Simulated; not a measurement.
Reactions of CCl₂FGeN (`N#[C][Ge]([F])([Cl])[Cl]`).

Gas-phase electronic energies from the program, PBE0-D4/def2-TZVP geometries. CCSD(T)/CBS adds triple-zeta CCSD(T) − MP2 to the extrapolated MP2 energy (def2 sets, frozen cores). This one scheme is used for every species. For Ge outer-core shells are correlated without core-valence functions, which leaves a few kJ/mol of doubt a bond. Scalar relativity is left out up to krypton. Each species was taken in one conformer, which may not be the lowest.

(1) Order these by ΔE at CCSD(T)/CBS, lowest first. (Best estimate.)
A. `N#[C][Ge]([F])([Cl])[Cl]` + `CCCS` → `[F][Ge]([SH])([Cl])[Cl]` + `CCCC#N`
B. `N#[C][Ge]([F])([Cl])[Cl]` + `CC(C)(C)N` → `CC(C)(C)[NH][Ge]([F])([Cl])[Cl]` + `C#N`
C. `N#[C][Ge]([F])([Cl])[Cl]` + H₂S → `[F][Ge]([SH])([Cl])[Cl]` + `C#N`
D. `N#[C][Ge]([F])([Cl])[Cl]` + HCl → `[F][Ge]([Cl])([Cl])[Cl]` + `C#N`
E. `N#[C][Ge]([F])([Cl])[Cl]` + `CB(N)[SiH2]O` → `[OH][Ge]([F])([Cl])[Cl]` + `CB(N)[SiH2]C#N`
F. `N#[C][Ge]([F])([Cl])[Cl]` + `O=C=NB(F)Cl` → `O=C=[N][Ge]([F])([Cl])[Cl]` + `N#CB(F)Cl`
G. `N#[C][Ge]([F])([Cl])[Cl]` + H₂ → `N#[C][GeH]([F])[Cl]` + HCl

Largest T1 diagnostic: 0.015, for `O=C=NB(F)Cl`.

Results:

(1) A (-0.99 eV), D (-0.68 eV), C (-0.54 eV), B (-0.39 eV), E (-0.15 eV), F (+0.25 eV), G (+0.42 eV).

Wall-clock times of runs on species here (2 to 19 atoms): PBE0-D4/def2-TZVP relaxation (18 runs), 0.15 to 94 s each on 2 to 6 threads, plus one NVIDIA H100 GPU for 2 of the runs; PBE0-D4/def2-TZVP vibrational analysis (13 runs), 0.15 s to 5.1 min each on 2 to 4 threads. They ran on various AMD EPYC, Arm Neoverse and Intel Xeon processors (where recorded). Some hosts and some GPUs were shared, and the program was a development build.
